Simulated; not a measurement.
## Nudged elastic band run: ClGe₂H₇

The input (input.yaml):

```yaml
crystal:
  periodic: [false, false, false]
  atoms:
    - { symbol: Ge, position_ang: [-0.182583, -0.141208, -0.110306] }
    - { symbol: H, position_ang: [-0.212786, -0.161591, 1.447862] }
    - { symbol: H, position_ang: [1.304545, -0.177846, -0.538331] }
    - { symbol: Ge, position_ang: [-1.30726, 1.853084, -0.94218] }
    - { symbol: H, position_ang: [-2.762035, 1.508814, -1.348616] }
    - { symbol: H, position_ang: [-1.344146, 2.946665, 0.150452] }
    - { symbol: H, position_ang: [-0.564461, 2.405286, -2.18244] }
    - { symbol: H, position_ang: [-0.87247, -1.441061, -0.593396] }
    - { symbol: Cl, position_ang: [1.682661, 2.635863, 1.883925] }
    - { symbol: H, position_ang: [1.068834, 1.505696, 2.12353] }
basis:
  gaussian: { orbitals: def2-mTZVP }
hamiltonian:
  xc: pbe
  dispersion: d4
neb:
  order_check: false
  images: 5
  f_tol: 0.05
  max_iterations: 60
  final_atoms:
    - { symbol: Ge, position_ang: [0.50648387, 0.26527828, -0.57340617] }
    - { symbol: H, position_ang: [-0.84027021, 0.8485725, 3.00779405] }
    - { symbol: H, position_ang: [1.17296245, -0.28992952, -1.85772806] }
    - { symbol: Ge, position_ang: [-1.23347878, 1.91002722, -1.01196042] }
    - { symbol: H, position_ang: [-2.42774551, 1.22218988, -1.72212115] }
    - { symbol: H, position_ang: [-1.71154145, 2.52303655, 0.32431607] }
    - { symbol: H, position_ang: [-0.66959389, 3.0224351, -1.9260691] }
    - { symbol: H, position_ang: [0.05595321, -0.90813006, 0.33175055] }
    - { symbol: Cl, position_ang: [2.11053076, 1.28483778, 0.53011169] }
    - { symbol: H, position_ang: [-0.15300146, 1.05538425, 2.78781254] }
  initial_path:
    images:
      - { positions_ang: [[-0.182583, -0.141208, -0.110306], [-0.212786, -0.161591, 1.447862], [1.304545, -0.177846, -0.538331], [-1.30726, 1.853084, -0.94218], [-2.762035, 1.508814, -1.348616], [-1.344146, 2.946665, 0.150452], [-0.564461, 2.405286, -2.18244], [-0.87247, -1.441061, -0.593396], [1.682661, 2.635863, 1.883925], [1.068834, 1.505696, 2.12353]] }
      - { positions_ang: [[-0.11911594, -0.0933202, -0.07024271], [-0.13487556, -0.09986104, 1.60181495], [1.35829002, -0.11624086, -0.53104887], [-1.25215479, 1.88334216, -0.89580212], [-2.71189591, 1.53110082, -1.27578508], [-1.26828005, 2.98172325, 0.19381512], [-0.52357375, 2.4237107, -2.15020788], [-0.82055925, -1.38507501, -0.5579834], [1.43589837, 2.49545472, 1.51377501], [0.84656585, 1.31286746, 2.06216499]] }
      - { positions_ang: [[-0.05564888, -0.0454324, -0.03017943], [-0.05696513, -0.03813108, 1.75576791], [1.41203505, -0.05463571, -0.52376674], [-1.19704958, 1.91360031, -0.84942425], [-2.66175681, 1.55338764, -1.20295415], [-1.1924141, 3.01678151, 0.23717823], [-0.48268649, 2.4421354, -2.11797577], [-0.7686485, -1.32908903, -0.52257081], [1.18913574, 2.35504643, 1.14362502], [0.6242977, 1.12003892, 2.00079998]] }
      - { positions_ang: [[0.00781819, 0.00245541, 0.00988386], [0.02094531, 0.02359888, 1.90972086], [1.46578007, 0.00696943, -0.51648461], [-1.14194437, 1.94385847, -0.80304637], [-2.61161772, 1.57567446, -1.13012323], [-1.11654816, 3.05183976, 0.28054135], [-0.44179924, 2.4605601, -2.08574365], [-0.71673774, -1.27310304, -0.48715821], [0.94237311, 2.21463815, 0.77347502], [0.40202954, 0.92721038, 1.93943498]] }
      - { positions_ang: [[0.17404008, 0.09006303, -0.18454615], [-0.26612653, 0.29859009, 2.27574526], [1.3681742, -0.09199688, -0.96356576], [-1.17245584, 1.93258139, -0.87268439], [-2.55032698, 1.45784626, -1.32745587], [-1.31487925, 2.87557202, 0.29513292], [-0.51773079, 2.64785177, -2.0325188], [-0.45917409, -1.15144538, -0.21418862], [1.33175899, 1.90470469, 0.69235391], [0.21701921, 0.969935, 2.2222275]] }
      - { positions_ang: [[0.34026197, 0.17767066, -0.37897616], [-0.55319837, 0.5735813, 2.64176966], [1.27056833, -0.1909632, -1.41064691], [-1.20296731, 1.92130431, -0.94232241], [-2.48903625, 1.34001807, -1.52478851], [-1.51321035, 2.69930429, 0.3097245], [-0.59366234, 2.83514344, -1.97929395], [-0.20161044, -1.02978772, 0.05878096], [1.72114488, 1.59477124, 0.6112328], [0.03200888, 1.01265963, 2.50502002]] }
      - { positions_ang: [[0.50648387, 0.26527828, -0.57340617], [-0.84027021, 0.8485725, 3.00779405], [1.17296245, -0.28992952, -1.85772806], [-1.23347878, 1.91002722, -1.01196042], [-2.42774551, 1.22218988, -1.72212115], [-1.71154145, 2.52303655, 0.32431607], [-0.66959389, 3.0224351, -1.9260691], [0.05595321, -0.90813006, 0.33175055], [2.11053076, 1.28483778, 0.53011169], [-0.15300146, 1.05538425, 2.78781254]] }
```

Launched with:

```bash
$ dft run input.yaml --threads 4 --pin off --max-ram 5120MiB --backend cpu --events-out ev --progress --plain --runs-dir out
```

Output, in part (warnings, iteration lines, the closing report on the highest movable image, with atoms numbered from 0):

```
NEB end point (image 0): max|allowed force component| = 1.100e-2 eV/Å (the criterion of neb.relax_end_points is 1.000e-2)
NEB end point (image 6): max|allowed force component| = 2.226e-2 eV/Å (the criterion of neb.relax_end_points is 1.000e-2)
NEB iter   1: max|band force component| = 4.226e0 eV/Å  barrier→ = 3.0916 eV  barrier← = 3.7184 eV  Δτ_max = 0.2000 Å  (180 SCF iters)
NEB iter   2: max|band force component| = 1.913e0 eV/Å  barrier→ = 2.1869 eV  barrier← = 2.8136 eV  Δτ_max = 0.2000 Å  (144 SCF iters)
NEB iter   3: max|band force component| = 1.692e0 eV/Å  barrier→ = 1.5024 eV  barrier← = 2.1291 eV  Δτ_max = 0.2000 Å  (141 SCF iters)
NEB iter   4: max|band force component| = 1.597e0 eV/Å  barrier→ = 1.4452 eV  barrier← = 2.0719 eV  Δτ_max = 0.2000 Å  (142 SCF iters)
NEB iter   5: max|band force component| = 8.973e-1 eV/Å  barrier→ = 1.5415 eV  barrier← = 2.1683 eV  Δτ_max = 0.2000 Å  (136 SCF iters)
NEB iter   6: max|band force component| = 8.525e-1 eV/Å  barrier→ = 1.4916 eV  barrier← = 2.1183 eV  Δτ_max = 0.1999 Å  (136 SCF iters)
NEB iter   7: max|band force component| = 5.378e-1 eV/Å  barrier→ = 1.3638 eV  barrier← = 1.9906 eV  Δτ_max = 0.1218 Å  (135 SCF iters)
NEB iter   8: max|band force component| = 5.319e-1 eV/Å  barrier→ = 1.2922 eV  barrier← = 1.9189 eV  CI = image 2  Δτ_max = 0.1669 Å  (134 SCF iters)
NEB iter   9: max|band force component| = 7.406e-1 eV/Å  barrier→ = 1.4326 eV  barrier← = 2.0594 eV  CI = image 2  Δτ_max = 0.0842 Å  (139 SCF iters)
NEB iter  10: max|band force component| = 1.544e-1 eV/Å  barrier→ = 1.4272 eV  barrier← = 2.0540 eV  CI = image 2  Δτ_max = 0.0945 Å  (131 SCF iters)
NEB iter  11: max|band force component| = 1.711e-1 eV/Å  barrier→ = 1.4208 eV  barrier← = 2.0475 eV  CI = image 2  Δτ_max = 0.0472 Å  (135 SCF iters)
NEB iter  12: max|band force component| = 1.317e-1 eV/Å  barrier→ = 1.4146 eV  barrier← = 2.0413 eV  CI = image 2  Δτ_max = 0.0472 Å  (134 SCF iters)
NEB iter  13: max|band force component| = 9.914e-2 eV/Å  barrier→ = 1.4091 eV  barrier← = 2.0359 eV  CI = image 2  Δτ_max = 0.0470 Å  (134 SCF iters)
NEB iter  14: max|band force component| = 8.600e-2 eV/Å  barrier→ = 1.4043 eV  barrier← = 2.0311 eV  CI = image 2  Δτ_max = 0.0471 Å  (133 SCF iters)
NEB iter  15: max|band force component| = 1.151e-1 eV/Å  barrier→ = 1.4003 eV  barrier← = 2.0271 eV  CI = image 2  Δτ_max = 0.0235 Å  (133 SCF iters)
NEB iter  16: max|band force component| = 7.581e-2 eV/Å  barrier→ = 1.3987 eV  barrier← = 2.0255 eV  CI = image 2  Δτ_max = 0.0235 Å  (126 SCF iters)
NEB iter  17: max|band force component| = 6.853e-2 eV/Å  barrier→ = 1.3973 eV  barrier← = 2.0240 eV  CI = image 2  Δτ_max = 0.0470 Å  (135 SCF iters)
NEB iter  18: max|band force component| = 7.746e-2 eV/Å  barrier→ = 1.3949 eV  barrier← = 2.0217 eV  CI = image 2  Δτ_max = 0.0939 Å  (135 SCF iters)
NEB iter  19: max|band force component| = 9.813e-2 eV/Å  barrier→ = 1.3928 eV  barrier← = 2.0195 eV  CI = image 2  Δτ_max = 0.0470 Å  (132 SCF iters)
NEB iter  20: max|band force component| = 7.861e-2 eV/Å  barrier→ = 1.3922 eV  barrier← = 2.0189 eV  CI = image 2  Δτ_max = 0.0469 Å  (136 SCF iters)
NEB iter  21: max|band force component| = 5.355e-2 eV/Å  barrier→ = 1.3920 eV  barrier← = 2.0187 eV  CI = image 2  Δτ_max = 0.0470 Å  (125 SCF iters)
NEB iter  22: max|band force component| = 5.490e-2 eV/Å  barrier→ = 1.3919 eV  barrier← = 2.0186 eV  CI = image 2  Δτ_max = 0.0939 Å  (129 SCF iters)
NEB iter  23: max|band force component| = 4.196e-2 eV/Å  barrier→ = 1.3918 eV  barrier← = 2.0186 eV  CI = image 2  Δτ_max = 0.0000 Å  (257 SCF iters)
Total energy: -125649.03795090 eV, -4617.5169767187 hartree
Atom 0 at    -0.004991     0.178089    -0.049977 Å, force     0.003963     0.003494     0.004577 eV/Å
Atom 1 at     0.232939     0.007121     1.825704 Å, force     0.006739     0.006662    -0.002809 eV/Å
Atom 2 at     1.301868    -0.354873    -0.670215 Å, force    -0.002418     0.000856     0.000107 eV/Å
Atom 3 at    -1.303777     2.037678    -0.930071 Å, force    -0.000267    -0.002374    -0.001714 eV/Å
Atom 4 at    -2.448597     1.469929    -1.814686 Å, force    -0.000217    -0.000154    -0.000172 eV/Å
Atom 5 at    -1.902145     2.781656     0.279951 Å, force     0.000032     0.001188     0.000056 eV/Å
Atom 6 at    -0.354396     2.932859    -1.746950 Å, force     0.000165     0.000646    -0.000620 eV/Å
Atom 7 at    -0.905143    -1.070401     0.268796 Å, force    -0.000029     0.001685    -0.000252 eV/Å
Atom 8 at     1.496701     2.208757     0.978859 Å, force    -0.004825    -0.006720     0.001030 eV/Å
Atom 9 at     0.697841     0.742889     1.749088 Å, force    -0.003143    -0.005282    -0.000203 eV/Å
Dipole moment:    -0.576505    -0.520472    -0.307912 e Å
```

The forces met the threshold. A structure lower than the first end lies on the path between it and the top, so the climb from that side starts below the end, which may itself be a saddle point or a shallow side well. Neighbouring images differ by up to 1.4 eV, so the band resolves the path poorly. A vibrational analysis at the climbing image gives one clearly imaginary mode, 881i cm⁻¹: a first-order saddle point. The orbitals stay closed-shell, which can raise the energy where a bond breaks towards radicals; this wasn't checked here.

Final band (atoms are numbered from 1 in the order of the input):

| image | path coordinate (Å) | energy (kcal/mol) | Ge1–H2 (Å) | Cl9–H10 (Å) | Ge1–Cl9 (Å) |
| --- | --- | --- | --- | --- | --- |
| 0 | 0.00 | 0.0 | 1.56 | 1.31 | 3.89 |
| 1 | 1.56 | -0.2 | 1.56 | 1.31 | 3.85 |
| 2 | 3.11 | 32.1 | 1.90 | 1.84 | 2.73 |
| 3 | 4.17 | 3.8 | 2.59 | 2.23 | 2.29 |
| 4 | 5.22 | -12.0 | 3.24 | 2.64 | 2.21 |
| 5 | 6.28 | -14.3 | 3.82 | 3.09 | 2.20 |
| 6 | 7.34 | -14.5 | 3.87 | 3.21 | 2.20 |

The run took 2.8 min on 4 threads of Arm Neoverse V1 (shared host), peak memory 0.18 GiB.
